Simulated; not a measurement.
Ideal-gas functions of CH$_{5}$FSiTe (`FC([SiH3])[TeH]`) at 600 K and 1 bar, from a frequency run at PBE0-D4/def2-TZVP.

Molar mass 191.74 g/mol, point group C1 (symmetry number 1), electronic degeneracy 1, moments of inertia 97.885, 342.279, 420.394 u Å². Harmonic wavenumbers (cm⁻¹, unscaled): 116, 156, 191, 250, 277, 456, 584, 625, 700, 801, 911, 930, 942, 1017, 1082, 1298, 2145, 2229, 2238, 2248, 3094.

Use S(trans) = R[1.5 ln M + 2.5 ln T − 1.1517]; rotational temperatures θ = 24.2544 K / I; S(rot) = R[ln(√π/σ · √(T³/θAθBθC)) + 1.5]; for each mode x = 1.438777 ν̃/T, S = R[x/(eˣ − 1) − ln(1 − e⁻ˣ)] and H = RT x/(eˣ − 1); 1 cm⁻¹ = 0.0119627 kJ/mol; R = 8.31446 J/(mol·K).

Q: By hand: the entropy, in J/(mol·K).

A: Translation 188.9. Rotation: θ = 0.2478, 0.0709, 0.0577 K, giving 125.7. Vibration, mode by mode: 18.98, 16.54, 14.88, 12.69, 11.87, 7.97, 6.16, 5.69, 4.92, 4.06, 3.30, 3.18, 3.11, 2.70, 2.39, 1.58, 0.30, 0.25, 0.25, 0.24, 0.04, in all 121.1. Electronic 0.0. Sum 435.7 J/(mol·K).

Q: By hand: H − E and G − E in kJ/mol, counted from the electronic energy.

A: Zero-point energy ½ × 22290 × 0.0119627 = 133.3; thermal vibration 37.8; translation, rotation and pV give 4 RT = 20.0. H − E = 191.1 kJ/mol, and G − E = 191.1 − 600 × 435.7/1000 = -70.3 kJ/mol.

Vibration gives 28 % of the entropy, 19.0 J/(mol·K) of it from the mode under 150 cm⁻¹: soft modes count most, and the harmonic formula is weakest for them. The sum counts one conformer and one mirror image; others add a mixing term.

Wall-clock times of runs on this molecule (9 atoms): PBE0-D4/def2-TZVP relaxation, 27 s; PBE0-D4/def2-TZVP vibrational analysis, 2.8 min. They ran on 4 threads of virtual AMD Turin. The hosts were shared, so the times are rough. The program was a development build.
